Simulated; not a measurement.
The gadolinium ion Gd23+, configuration [Ar] 3d10 4s1.75 4p6 4d5 5d0.25 (fractional occupations, a model configuration).

Method: Dirac Kohn-Sham, PBE, spin-unpolarised, spherical densities, finite nucleus; open shells are shared between the two j in proportion to 2j + 1; Fermi nuclear charge, rms radius 5.1569 fm; computed with a radial shooting solver on a logarithmic mesh with Libxc functionals.

Energy parts (hartree):
part                       energy
total                 -11045.9961
kinetic                12064.8352
electron-nucleus      -26073.4973
Hartree                 3186.2373
exchange-correlation    -223.5713

Orbitals (lengths in bohr, moments of r in powers of bohr; r(max) is where P^2 peaks):
| orbital | occ. | eigenvalue (hartree) | r(max) | <r^4> | small-component weight |
|---|---|---|---|---|---|
| 1s1/2 | 2 | -1864.527 | 0.01392 | 1.141e-06 | 5.68e-02 |
| 2s1/2 | 2 | -329.0126 | 0.07917 | 0.0001807 | 1.26e-02 |
| 2p1/2 | 2 | -313.7343 | 0.05981 | 0.0001118 | 1.26e-02 |
| 2p3/2 | 4 | -288.1565 | 0.06564 | 0.0001467 | 1.17e-02 |
| 3s1/2 | 2 | -92.25573 | 0.2240 | 0.006854 | 4.02e-03 |
| 3p1/2 | 2 | -85.66555 | 0.2112 | 0.006207 | 3.96e-03 |
| 3p3/2 | 4 | -80.35572 | 0.2233 | 0.007571 | 3.71e-03 |
| 3d3/2 | 4 | -69.03450 | 0.1773 | 0.005408 | 3.58e-03 |
| 3d5/2 | 6 | -67.87356 | 0.1807 | 0.005748 | 3.51e-03 |
| 4s1/2 | 1.75 | -36.20358 | 0.4994 | 0.1285 | 1.48e-03 |
| 4p1/2 | 2 | -33.53618 | 0.4999 | 0.1360 | 1.42e-03 |
| 4p3/2 | 4 | -32.11179 | 0.5217 | 0.1587 | 1.35e-03 |
| 4d3/2 | 2 | -27.68340 | 0.5153 | 0.1733 | 1.23e-03 |
| 4d5/2 | 3 | -27.39157 | 0.5216 | 0.1808 | 1.21e-03 |
| 5d3/2 | 0.1 | -15.30492 | 1.051 | 2.036 | 5.72e-04 |
| 5d5/2 | 0.15 | -15.19510 | 1.060 | 2.098 | 5.66e-04 |

The highest occupied level is 5d5/2 at -413.48 eV. Summed over all electrons, <r^2> = 5.695 bohr^2, which gives a Langevin (diamagnetic) susceptibility term of -4.51 x 10^-6 cm^3/mol. The density falls to 0.001 e/bohr^3 at r = 1.73 bohr. The electron density at the nucleus is 6.281e+05 e/bohr^3.

The calculation behind this took 0.11 s of wall time on one thread (processor not recorded).
